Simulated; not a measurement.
Candidate structures and what became of them. CH7Si2, drawn as [SiH3][CH][SiH3]. Multiplicity 2 throughout.

Atoms are numbered as in this geometry, which each start damages in one way:

```xyz
10

Si     1.6544     0.2120     0.2622
C      0.0752    -0.3587    -0.5397
Si    -1.6849    -0.0656    -0.0136
H      2.7363    -0.7184    -0.0753
H      2.0169     1.5481    -0.2327
H      1.4939     0.2779     1.7151
H      0.1948    -0.9251    -1.4575
H     -2.4481    -1.3147    -0.1375
H     -2.3116     0.9367    -0.8894
H     -1.7270     0.4079     1.3683
```
Charge 0, spin multiplicity 2.

Level of theory: PBE0/def2-TZVP, unrestricted.

```tsv
	start	first stationary point	final structure	point group	ΔE (kcal/mol)
A	bond Si1-C2 stretched by 0.5 A	minimum	same bonds	C2v	14.2
B	all coordinates scaled by 0.88	minimum	same bonds	C2v	14.2
C	all coordinates scaled by 1.25	minimum	same bonds	C2v	14.2
D	positions of Si1 and C2 exchanged	minimum	C[SiH][SiH3]	C1	0.0
```

ΔE is the electronic energy of the final structure above the lowest one found. Bonds are judged by distance (1.2 times the sum of covalent radii, 1.32 for bridging hydrogen, 1.5 where pieces are held stiffly; atoms across a flat four-ring of two O, N, S or halogen bridges, and doubly bridged s-block atoms, are not joined). A few starts can't show that the lowest structure is among them.
